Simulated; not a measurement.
Rf LVII, configuration [Kr] 4d10 5s2 (not the ground configuration). Method: Dirac Kohn-Sham, PBE, spin-unpolarised, spherical densities, point nucleus; computed with a radial shooting solver on a logarithmic mesh with Libxc functionals.

Normalised radial functions P(r) = r R(r) (large component), r in bohr:

r	4p1/2
0.0009127	0.1136
0.001329	0.1525
0.001952	0.2089
0.002865	0.2899
0.004207	0.4055
0.006127	0.5608
0.008995	0.7601
0.01321	0.9624
0.01939	1.0526
0.02824	0.8256
0.04146	0.0694
0.06086	-1.0226
0.08936	-1.4356
0.1312	-0.0807
0.1911	1.9546
0.2805	2.1486
0.4118	0.7808
0.6046	0.0810
0.8806	0.0017
1.293	0.0000

4p1/2: eigenvalue -4651.5 eV, 2 radial nodes at r = 0.0425, 0.133 bohr, <r> = 0.242 bohr, 90 % of the charge inside 0.350 bohr.

Cost: the run behind this took 0.13 s (wall time) on one thread (processor not recorded).
